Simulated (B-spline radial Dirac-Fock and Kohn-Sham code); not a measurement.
**Radiative decay of the 2p3/2 hole in Bk⁺**

System: the Bk⁺ ion in the configuration [Rn] 5f9 7s1.

Calculated with an atomic code on a B-spline grid, using independent-particle rates on relativistic LDA orbitals of the hole state (multipoles up to L = 3, Coulomb Auger matrix elements, transition energies from Dirac-Fock).

```tsv
line	multipole	energy (eV)	width (meV)	share (%)
Lℓ (L3-M1)	E1	12880.6	223	4.88
L3-M2	E2	13287.0	2.95	0.0645
L3-M3	E2	14449.5	2.71	0.0591
Lα2 (L3-M4)	E1	15079.3	347	7.57
Lα1 (L3-M5)	E1	15305.1	3040	66.5
Lβ6 (L3-N1)	E1	17679.5	57.8	1.26
Lβ15 (L3-N4)	E1	18475.0	70.8	1.55
Lβ2 (L3-N5)	E1	18531.6	654	14.3
L3-N6	E2	18921.8	1.12	0.0246
L3-N7	E2	18936.7	6.17	0.135
Lβ7 (L3-O1)	E1	19029.5	15.6	0.340
L3-O4	E1	19299.2	14.6	0.318
Lβ5 (L3-O5)	E1	19310.9	135	2.94
L3-P1	E1	–	3.13	0.0684
```

The listed lines hold 99.9 % of the radiative rate. A dash stands for an energy that rests on an unreliable hole state. The radiative width is 4.58 eV in the length form and 4.65 eV in the velocity form; the two differ because the transition energies are not eigenvalue differences of the potential that gave the orbitals.
